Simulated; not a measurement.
A set of 12 reactions (group exchange), with CCSD(T)/CBS values in kJ/mol:

```
                                                                          reaction     ΔE
`C[CH2][AlH][Br]` + `[SiH2]1[SiH2][Se]1` → `C[SiH]1[SiH2][Se]1` + `[CH3][AlH][Br]`  -63.1
                        `C[SiH](C)[SiH2]F` + `NC=O` → `NC(=O)[SiH2]F` + `C[SiH2]C`   -0.5
      `[NH2][AlH][CH]([SiH3])Cl` + `BC(C)F` → `BC(F)C[SiH3]` + `[NH2][AlH][CH2]Cl`   10.3
            `[CH3][Sn]([Cl])([Cl])[Cl]` + CH₄ → `[CH3][Sn]([CH3])([Cl])[Cl]` + HCl   96.0
            `[CH3][SnH]([CH3])[SiH3]` + `C#CCOC` → `[CH3][SnH2][SiH3]` + `C#CCOCC`   12.0
                               `CC(C)(Cl)Cl` + `OC(O)F` → `CC(O)(O)F` + `CC(Cl)Cl`  -13.7
                             `O=C[SiH](O)[SnH3]` + BH₃ → `B[SiH](O)C=O` + `[SnH4]`   30.4
                       `CC[SiH]1[AlH][SiH2]1` + CH₄ → `C[SiH]1[AlH][SiH2]1` + `CC`    0.0
              `[NH]=[V]([Cl])([Cl])[Cl]` + CH₄ → `[CH3][V](=[NH])([Cl])[Cl]` + HCl  137.5
                 `CC(C)(C)[CH2][AlH][Cl]` + SiH₄ → `[SiH3][AlH][Cl]` + `CC(C)(C)C`  -13.2
                           `C=C(CC)C(=O)O` + `C=CCCCC` → `C=CCCCCCC` + `C=CC(=O)O`   16.3
                                     `S[SiH]1BN1` + SiH₄ → `[SiH3][SiH]1BN1` + H₂S   63.4
```

Isolated molecules relaxed with PBE0-D4/def2-TZVP; ΔE leaves out vibrations. CBS: MP2 limit from def2 TZ/QZ plus the TZ coupled-cluster correction, frozen cores. This one scheme is used for every species. Functionals use def2-TZVPP. Elements past krypton have def2 core potentials. For Br, Se, Sn, V outer-core shells are correlated without core-valence functions, which leaves a few kJ/mol of doubt a bond. Scalar relativity is left out up to krypton. One conformer a species, not always the lowest. Close contacts that the SMILES don't draw, and that count in the energies: Cl···Al 2.70 Å in `[NH2][AlH][CH2]Cl`.

(1) Give the mean, mean absolute and largest difference (level minus CCSD(T)/CBS, kJ/mol) for: PBE-D4, r2SCAN-D4, PBE0-D4, ωB97X-V, B2PLYP, r2SCAN, HF/def2-TZVPP, MP2/def2-TZVPP, CCSD/def2-TZVPP, CCSD(T)/def2-TZVPP, MP2/def2-QZVPP, SCS-MP2/def2-QZVPP, MP2/CBS(def2), CCSD/CBS(def2). (Best estimate.)

The largest T1 diagnostic in the set is 0.030, for `[CH3][V](=[NH])([Cl])[Cl]` (customary mark 0.02).

CCSD(T)/CBS is a level of theory with its own doubt, and the functionals carry their triple-zeta basis error, so these figures describe this set and don't rank the functionals.

Answers

(1) The calculation gave: 
```
             level  mean  mean absolute  largest
            PBE-D4  -0.6            5.9     16.9
         r2SCAN-D4  -0.2            5.5     17.8
           PBE0-D4  -0.8            4.7      9.9
           ωB97X-V  -1.4            2.8     -9.0
            B2PLYP   1.3            4.9     29.0
            r2SCAN  -0.6            5.8     18.1
     HF/def2-TZVPP  -2.6            8.7     17.1
    MP2/def2-TZVPP   5.7            7.6     49.2
   CCSD/def2-TZVPP  -2.8            3.2    -12.1
CCSD(T)/def2-TZVPP  -1.3            1.9     -7.0
    MP2/def2-QZVPP   6.5            7.8     49.0
SCS-MP2/def2-QZVPP   4.4            5.2     33.8
     MP2/CBS(def2)   7.0            8.2     48.8
    CCSD/CBS(def2)  -1.5            2.1    -12.5
```

Wall-clock times of runs on species here (2 to 24 atoms): PBE-D4/def2-TZVPP single point (44 runs), 0.2 to 15 s each on 2 to 4 threads, plus one NVIDIA H100 GPU for 7 of the runs; r2SCAN-D4/def2-TZVPP single point (44 runs), 0.45 to 18 s each on 2 to 4 threads, plus one NVIDIA H100 GPU for 7 of the runs; wB97X-V/def2-TZVPP single point (44 runs), 0.45 to 18 s each on 2 to 4 threads, plus one NVIDIA H100 GPU for 7 of the runs; MP2/def2-QZVPP single point (34 runs), 3.5 to 56 s each on 2 to 4 threads, plus one NVIDIA H100 GPU for 7 of the runs; PBE0-D4/def2-TZVP relaxation (44 runs), 0.6 s to 1.8 min each on 2 to 4 threads, plus one NVIDIA H100 GPU for 7 of the runs; PBE0-D4/def2-TZVP vibrational analysis (33 runs), 1.5 s to 6.3 min each on 2 to 4 threads, plus one NVIDIA H100 GPU for 2 of the runs. They ran on various AMD EPYC, Arm Neoverse and Intel Xeon processors (where recorded). Some hosts and some GPUs were shared with other jobs. The program was a development build.
